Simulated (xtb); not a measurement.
xtb input:

```bash
xtb mol.xyz --gfn 2 --sp --chrg 0 --uhf 6
```
mol.xyz:
```
2

Mn    -0.00000000    -0.00000000    -1.78229477
I      0.00000000     0.00000000     0.84070508
```

### Question
Which total energy does the run end on?

### Answer
-6.33615 Eh (GFN2-xTB).
